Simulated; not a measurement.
Mg(OMe)2 (C2H6MgO2), relaxed as a singlet with RKS r2SCAN-D4/def2-SVP, starting from the GFN1-xTB geometry. Force threshold 0.02 eV/Å.

Start:

```xyz
11

Mg    0.2073   -0.0958   -0.1341
O     0.6237    1.4253    0.6320
C     1.6084    2.4134    0.7632
H     1.2604    3.1541    1.5014
H     1.7960    2.9444   -0.1844
H     2.5680    2.0069    1.1223
O    -1.1559   -1.1927   -0.2392
C    -1.6164   -2.4091   -0.7606
H    -2.6887   -2.5035   -0.5259
H    -1.0966   -3.2754   -0.3188
H    -1.5061   -2.4676   -1.8558
```

Estimate the energy that the relaxation releases and the steps that it takes.

44.1 kJ/mol, in 8 steps; 18 s on 4 threads of Arm Neoverse V1 on a shared host. No frequencies were taken in this run, so the end may be a saddle point.

Does the start keep its bonding and symmetry?

By distances, no bond broke or formed. The bond that changes most is O7–C8, from 1.40 to 1.38 Å (atoms count from 1). Point group C2 at the start, D3 at the end, both within 0.05 Å; within 0.015 Å the end is C2.

Predict the relaxed structure.


```
atom    x (Å)    y (Å)    z (Å)
 Mg1  -0.0102   0.0042   0.0082
  O2   0.9436   1.4286   0.4568
  C3   1.6942   2.5333   0.7977
  H4   1.1897   3.1616   1.5609
  H5   1.8922   3.1892  -0.0754
  H6   2.6826   2.2533   1.2174
  O7  -0.9613  -1.4214  -0.4424
  C8  -1.6918  -2.5343  -0.7997
  H9  -2.7522  -2.4574  -0.4819
 H10  -1.2886  -3.4624  -0.3439
 H11  -1.6984  -2.6946  -1.8978
```
Bond lengths: 2 × Mg–O 1.77 Å; 2 × C–O 1.38 Å; 6 × C–H 1.11 Å.
